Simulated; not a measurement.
## Cm(OH)3 in a box, plane waves

DFT PBE, spin-orbit coupling, plane waves, PAW, molecule in a box. The geometry was relaxed with Gaussian bases (PBE0; Cm Stuttgart RSC 1997 with ECP60, O def2-SVP, H def2-SVP) as a octet.

```yaml
crystal:
  lattice:
    - [13.05, 0.0, 0.0]
    - [0.0, 13.68, 0.0]
    - [0.0, 0.0, 10.31]
  atoms:
    - { symbol: Cm, position: [0.44838467, 0.5000519, 0.43646945], spin: 7.0, spin_axis: [0.0, 0.0, 1.0] }
    - { symbol: O, position: [0.59891801, 0.50005263, 0.50436566] }
    - { symbol: H, position: [0.65549655, 0.50005336, 0.56330553] }
    - { symbol: O, position: [0.37311724, 0.62441301, 0.50436566] }
    - { symbol: H, position: [0.34482759, 0.67115424, 0.56330553] }
    - { symbol: O, position: [0.37311877, 0.37568933, 0.50436566] }
    - { symbol: H, position: [0.34483065, 0.32894737, 0.56330553] }
basis:
  ecutwfc: 420
  ecutrho_ratio: 4
kpoints:
  mp_grid: { grid: [1, 1, 1] }
hamiltonian:
  xc: pbe
scf:
  occupations: { method: gaussian, width: 0.01 }
output:
  forces: true
  eigenvalues: true
  populations: true
  hubbard: { sites: [{ species: Cm, l: f }] }
  write_density: true
  write_potential: true
  elf: true
  volumetric_format: npy
magnetization:
  noncollinear: true
  spin_orbit: true
```

Command:
```sh
dft run input.yaml --threads 4 --pin off --max-ram 8192MiB --backend cpu --events-out ev --progress --plain --runs-dir out
```
It took 36 s on 4 threads of Arm Neoverse V2, with other jobs on the host, peak memory 2.9 GiB.

(1) How does the SCF go?

(2) Which levels lie next to the highest filled one (eV, counted from it)?

(3) How is the f shell of Cm1 filled?

(4) What forces are left at this geometry, relaxed with Gaussian bases (eV/Å)?

The open shells may stand above their lowest state.

The forces come from the other functional as well as from the basis.

No other spin state of this charge was computed.

Results:

(1) 
```
SCF iter   1: F=—  HF=-18066.253613 eV  |F-HF|=—  |Δ(HF+E_count)|=         —  Δρ=3.59e-2
preconditioner: auto → Resta (q_TF=auto, 1.435 Å⁻¹)  ε∞=1.3  [insulator: Δε(μ)=1.820 eV  Ē_g=8.648 eV  σ=0.010 eV  W_gap=1.00  n_s
spin=Noncollinear: Resta preconditioning applied to the charge; magnetization (m_x, m_y, m_z) channels mix plain (no charge-respon
SCF iter   2: F=—  HF=-18056.342137 eV  |F-HF|=—  |Δ(HF+E_count)|=    9.91e0  Δρ=1.07e-2
SCF iter   3: F=—  HF=-18057.368678 eV  |F-HF|=—  |Δ(HF+E_count)|=    1.03e0  Δρ=7.66e-3
...
SCF iter   8: F=—  HF=-18058.697631 eV  |F-HF|=—  |Δ(HF+E_count)|=   7.75e-4  Δρ=1.83e-4
SCF iter   9: F=—  HF=-18058.697586 eV  |F-HF|=—  |Δ(HF+E_count)|=   4.55e-5  Δρ=8.87e-5
SCF iter  10: F=—  HF=-18058.697623 eV  |F-HF|=—  |Δ(HF+E_count)|=   3.76e-5  Δρ=2.71e-5
SCF iter  11: F=—  HF=-18058.697618 eV  |F-HF|=—  |Δ(HF+E_count)|=   5.31e-6  Δρ=3.40e-6
SCF iter  12: F=-18058.697618 eV  HF=-18058.697618 eV  |F-HF|=5.54e-8  |Δ(HF+E_count)|=   7.29e-8  Δρ=2.12e-6
```

(2) Filled: -2.06, -2.02, -1.94, -1.33, -1.32, -1.20, -1.04, -0.84, -0.54, 0.00. Empty: 2.17, 2.18, 2.35, 2.43, 2.44, 2.73, 2.88, 3.01.

(3) Natural occupations, full = 1; spinor: 0.01, 0.02, 0.02, 0.04, 0.04, 0.05, 0.07, 0.96, 0.99, 0.99, 1.00, 1.00, 1.00, 1.00; in all 7.19 e. Spin moment (0.00, 0.00, 6.38) μB, orbital moment (0.00, 0.00, 0.17) μB.

(4) 
```
Cm   0.00  0.00 -0.05
O   -0.27  0.00 -0.24
H    0.27  0.00  0.26
O    0.13 -0.23 -0.24
H   -0.14  0.24  0.26
O    0.13  0.23 -0.24
H   -0.14 -0.24  0.26
```
